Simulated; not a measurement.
`C[O][Ge]([F])([Cl])[SeH]` + `[F][In]([F])[SH]` → `[F][In]([F])[SeH]` + `C[O][Ge]([F])([SH])[Cl]`  (redistribution)

Computed with an electronic-structure code on PBE0-D4/def2-TZVP structures; ΔE is electronic, products minus reactants. CCSD(T)/CBS is the MP2 limit (def2-TZVPP, def2-QZVPP) plus CCSD(T) − MP2 in def2-TZVPP, frozen cores. Functionals use def2-TZVPP. def2 core potentials past Kr. For Ge, In, Se outer-core shells are correlated without core-valence functions, which leaves a few kJ/mol of doubt a bond. Scalar relativity is left out up to krypton. Each species was taken in one conformer, which may not be the lowest.

```csv
level,ΔE (kJ/mol)
PBE-D4,-11.5
PBE0-D4,-12.9
HF/def2-TZVPP,-16.1
SCS-MP2/def2-TZVPP,-12.2
CCSD(T)/def2-TZVPP,-12.3
HF/def2-QZVPP,-16.2
SCS-MP2/def2-QZVPP,-12.9
CCSD/CBS(def2),-13.9
```

Q: What does CCSD(T)/CBS give? (Best estimate.)

A: the program gave: -13.4 kJ/mol. The listed levels differ from it by 1.9, 0.5, -2.7, 1.2, 1.1, -2.8, 0.5, -0.5 kJ/mol.

Largest T1 diagnostic among the species: 0.016.

In def2-TZVPP, CCSD(T) changes the Hartree–Fock value by +3.9 kJ/mol (the triples alone add +0.5 kJ/mol) and MP2 changes it by +4.0 kJ/mol.

CCSD(T)/CBS has its own doubt, a few kJ/mol and more with outer-core shells, so smaller differences from it don't rank the levels.

Wall times of runs on species here (5 to 10 atoms): PBE-D4/def2-TZVPP single point (4 runs), 1.1 to 6.5 s each on 2 to 4 threads, plus one NVIDIA H100 GPU for 2 of the runs; PBE0-D4/def2-TZVP vibrational analysis (2 runs), 33 to 89 s each on 2 to 4 threads. They ran on AMD EPYC 7R13 or Arm Neoverse V2. The hosts and some GPUs were shared, and the program was a development build.
